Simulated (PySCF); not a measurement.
Gas-phase reaction: CF3Br + 3 F + CH = HBr + C2F6

Method: PySCF energies plus ideal-gas RRHO corrections (1 bar). † marks an energy on the PBE0/def2-TZVP geometry and frequencies; other levels use their own. 6-31G* has spherical d functions here. Open shells (unrestricted): F (multiplicity 2, electronic degeneracy 6), CH (multiplicity 2, electronic degeneracy 4); the rest are closed-shell singlets. Spin-orbit splitting is ignored; it lowers the true energy and changes the entropy of F, CH. B3LYP is the form with VWN-RPA correlation. Br: all electrons, no relativistic terms. The harmonic model lacks anharmonicity and excited electronic states, which grow with temperature; levels with a mode under 35 cm⁻¹ are left out. Internal rotation in C2F6 is treated as a harmonic vibration of one conformer, which makes the entropy rough. Warning, spin contamination: CH (M06-2X/def2-TZVP†, PBE/def2-SVP).

ΔH° and ΔS° at 298 K: B3LYP/6-31G* -1580 kJ, -429 J/K; M06-2X/def2-TZVP† -1578 kJ, -432 J/K; PBE/def2-SVP -1711 kJ, -429 J/K.

With the heat capacities included, give log10 K (1 bar) at 500, 600, 1000, 1200, 1800 K from B3LYP/6-31G*, M06-2X/def2-TZVP†, PBE/def2-SVP.


```json
[
 {"T (K)": "500", "B3LYP/6-31G*": "142.5", "M06-2X/def2-TZVP†": "142.1", "PBE/def2-SVP": "156.2"},
 {"T (K)": "600", "B3LYP/6-31G*": "115.0", "M06-2X/def2-TZVP†": "114.6", "PBE/def2-SVP": "126.4"},
 {"T (K)": "1000", "B3LYP/6-31G*": "59.8", "M06-2X/def2-TZVP†": "59.5", "PBE/def2-SVP": "66.6"},
 {"T (K)": "1200", "B3LYP/6-31G*": "46.0", "M06-2X/def2-TZVP†": "45.7", "PBE/def2-SVP": "51.7"},
 {"T (K)": "1800", "B3LYP/6-31G*": "23.0", "M06-2X/def2-TZVP†": "22.8", "PBE/def2-SVP": "26.9"}
]
```
